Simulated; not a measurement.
The same redistribution along the group Mg, Zn, Cd.

Gas-phase electronic energies from the program, PBE0-D4/def2-TZVP geometries. CBS: MP2 limit from def2 TZ/QZ plus the TZ coupled-cluster correction, frozen cores. DFT in def2-TZVPP. Elements past krypton have def2 core potentials. For Cd, In, Mg outer-core shells are correlated without core-valence functions, which leaves a few kJ/mol of doubt a bond. Scalar relativity is left out up to krypton. One conformer a species, not always the lowest.

```json
{"reaction": "`[OH][Mg][SH]` + `[OH][In]([OH])[Cl]` → `[SH][Mg][Cl]` + `[OH][In]([OH])[OH]`", "CCSD(T)/CBS(def2) (eV)": "0.08"}
{"reaction": "`[OH][Zn][SH]` + `[OH][In]([OH])[Cl]` → `[SH][Zn][Cl]` + `[OH][In]([OH])[OH]`", "CCSD(T)/CBS(def2) (eV)": "-0.09"}
{"reaction": "`[OH][Cd][SH]` + `[OH][In]([OH])[Cl]` → `[SH][Cd][Cl]` + `[OH][In]([OH])[OH]`", "CCSD(T)/CBS(def2) (eV)": "?"}
```

(1) Fill in the missing values. (Best estimate.)

Largest T1 diagnostic: 0.017, for `[OH][In]([OH])[OH]`.

Answers

(1) Computed: `[OH][Cd][SH]` + `[OH][In]([OH])[Cl]` → `[SH][Cd][Cl]` + `[OH][In]([OH])[OH]`: -0.31 eV.

Wall times of runs on species here (4 to 7 atoms): PBE0-D4/def2-TZVPP single point (8 runs), 0.65 to 4 s each; PBE0-D4/def2-TZVP vibrational analysis (7 runs), 15 s to 4.6 min each. They ran on 2 to 4 threads of various AMD EPYC, Arm Neoverse and Intel Xeon processors (where recorded). Some hosts were shared, so the times are rough. The program was a development build.
